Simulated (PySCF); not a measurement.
The aim was a calculation of CaCl₂, charge +1, doublet, at a GFN2-xTB geometry (such geometries of metal compounds can be far from the true shape) (a state made from the parent by changing its charge; the spin is typed, not shown lowest) with PBE0/cc-pVDZ, IEF-PCM(water) (PySCF).

The PySCF input:
```python
from pyscf import gto, scf, dft, solvent

mol = gto.Mole()
mol.atom = '''
    Ca    0.72174078   -0.85501924    0.54399476
    Cl    0.57022180    0.73206431   -1.27970253
    Cl   -1.41932860    0.27384068    0.63970870
'''
mol.basis = 'cc-pvdz'
mol.charge = 1
mol.spin = 1
mol.verbose = 4
mol.build()

mf = dft.UKS(mol)
mf.xc = 'pbe0'
mf = mf.PCM()
mf.with_solvent.method = 'IEF-PCM'
mf.with_solvent.eps = 'water'
mf.kernel()
```

The log (banner, timings and long lists left out):

```
DIIS = <class 'pyscf.scf.diis.CDIIS'>
diis_start_cycle = 1
diis_space = 8
diis_damp = 0
SCF conv_tol = 1e-09
SCF conv_tol_grad = None
SCF max_cycles = 50
direct_scf = True
direct_scf_tol = 1e-13
number electrons alpha = 27  beta = 26
XC library pyscf.dft.libxc version 7.1.2
    S. Lehtola, C. Steigemann, M. J. T. Oliveira, and M. A. L. Marques,  SoftwareX 7, 1–5 (2018)
XC functionals = pbe0
    C. Adamo and V. Barone,  J. Chem. Phys. 110, 6158 (1999)
    M. Ernzerhof and G. E. Scuseria,  J. Chem. Phys. 110, 5029 (1999)
radial grids:
    Treutler-Ahlrichs [JCP 102, 346 (1995); DOI:10.1063/1.469408] (M4) radial grids

becke partition: Becke, JCP 88, 2547 (1988); DOI:10.1063/1.454033
pruning grids: <function nwchem_prune>
grids dens level: 3
symmetrized grids: False
atomic radii adjust function: <function treutler_atomic_radii_adjust>
small_rho_cutoff = 0
******** <class 'pyscf.solvent.pcm.PCM'> (In testing) ********

WARN: PCM is an experimental feature. It is still in testing.
Features and APIs may be changed in the future.

lebedev_order = 29 (302 grids per sphere)
eps = water
frozen = False
Set gradient conv threshold to 3.16228e-05
tot grids = 58184
Traceback (most recent call last):
  File "input.py", line 20, in <module>
  File "<string>", line 2, in kernel
  File "site-packages/pyscf/scf/hf.py", line 2099, in scf
  File "site-packages/pyscf/scf/hf.py", line 132, in kernel
  File "site-packages/pyscf/solvent/_attach_solvent.py", line 88, in get_veff
  File "site-packages/pyscf/solvent/ddcosmo.py", line 764, in kernel
  File "site-packages/pyscf/solvent/pcm.py", line 470, in _get_vind
  File "site-packages/pyscf/solvent/pcm.py", line 433, in build
TypeError: unsupported operand type(s) for -: 'str' and 'float'
```

**Question.** Why isn't this the intended calculation, and what should change?

**Answer.** Eps was given the solvent's name. The program stops before any SCF cycle: `TypeError: unsupported operand type(s) for -: 'str' and 'float'`. Mend: 78.3553.
```diff
 mf.with_solvent.method = 'IEF-PCM'
-mf.with_solvent.eps = 'water'
+mf.with_solvent.eps = 78.3553
 mf.kernel()
```
The mended run converges to -1597.44825 Eh.
